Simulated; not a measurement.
The numbers below are computed, except where a source is named.
Species: B3+. Configuration: [He].

Code: a radial shooting solver on a logarithmic mesh with Libxc functionals. Model: scalar-relativistic Kohn-Sham, BLYP, spin-unpolarised, spherical densities, finite nucleus; Fermi nuclear charge, rms radius 2.406 fm.

Energy parts (eV):
total: -599.385
kinetic: 598.470
electron-nucleus: -1275.603
Hartree: 157.431
exchange-correlation: -79.683

Orbitals (lengths in bohr, moments of r in powers of bohr; <r^-3> diverges for s and p1/2):
orbital,occ.,eigenvalue (eV),<r^-3>
1s,2,-231.9095,-

The highest occupied level is 1s at -231.91 eV. For comparison, the ionisation energy in NIST's Atomic Spectra Database is 259.37 eV (theoretical). In exact Kohn-Sham theory the highest level is minus the ionisation energy, but local and semilocal functionals leave it too shallow, through self-interaction and a potential that decays too fast; potentials with the right tail come closer. Summed over all electrons, <r^2> = 0.2886 bohr^2, which gives a Langevin (diamagnetic) susceptibility term of -0.229 x 10^-6 cm^3/mol. The electron density at the nucleus is 71.13 e/bohr^3 (large components only). The density falls to 0.001 e/bohr^3 at r = 1.23 bohr.

Time and hardware: the run behind this took 0.06 s (wall time) on one thread (processor not recorded).
